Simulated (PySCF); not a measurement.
Structure from NMR data

The spectra below were simulated for a compound C₃H₉FSi₂.

$^{1}$H NMR (500 MHz, computed): δ 6.79 (m, 1H), 5.47 (m, 2H), 4.27 (s, 3H), 4.00 (d, 3H).

$^{13}$C{$^{1}$H} NMR (computed): δ 174.7, 136.8, 89.7.

All values are calculated (PySCF): structure optimised with GFN2-xTB, NMR shieldings at PBE0/pcSseg-1/GIAO. Non-relativistic Hamiltonian, in vacuum, rapidly exchanging positions averaged, single conformer.

Chemical shifts δ = σref − σ; $^{1}$H and $^{13}$C vs TMS, all at this level.

Which of these isomers gave the spectra?
A. FC/C([SiH3])=C\[SiH3]
B. F/C=C(\[SiH3])C[SiH3]
C. C=C(F)[Si@H](C)[SiH3]

## Answers

A. 

- Rings plus π bonds: 1 (no ring in the answer).
- 3 carbon signals for 3 carbons: no two carbons are equivalent.
- Carbon types of the structure: 1 × C, 1 × CH, 1 × CH2, leaving 6 H on heteroatoms.
- δC 174.7: fully substituted alkene carbon.
- δC 136.8: alkene CH; as expected for a trigonal carbon in a double bond.
- δC 89.7: allylic sp3 CH2 bonded to F; deshielded by the electronegative neighbour.
- δH 6.79: hydrogen on an alkene CH; olefinic region.
- δH 5.47: hydrogen on an allylic sp3 CH2 bonded to F; its carbon carries F, which withdraws density.

The others: F/C=C(\[SiH3])C[SiH3] has carbons computed at 164.4, 115.3, 14.7; C=C(F)[Si@H](C)[SiH3] would give 5 signals for carbon-bound and other non-exchanging H, not 4.

Splittings by $^{19}$F in the carbon and heteronuclear signals aren't shown, as no couplings were computed. Shifts are as computed. Against solution values, carbons near 30 ppm lie about +3 ppm off and those near 130 ppm about +5 ppm. Of 1211 compounds with measured shifts, 218 miss one by over three times the rms of a fit or turn the order of signals round; such compounds aren't used in these exercises. No couplings were computed; multiplicities are counted from neighbouring protons, with m where these are inequivalent, close in shift, in a saturated or five-membered ring or joined by F or P, and br s for small geminal =CH2 splittings.

Run times: 3 timed runs behind this (PBE0/pcSseg-1 NMR shielding; inputs of 15 atoms) took 28 to 54 s of wall time each, on one thread of Arm Neoverse N1 or Arm Neoverse V1 (where recorded). Some hosts were shared, so the times are rough.
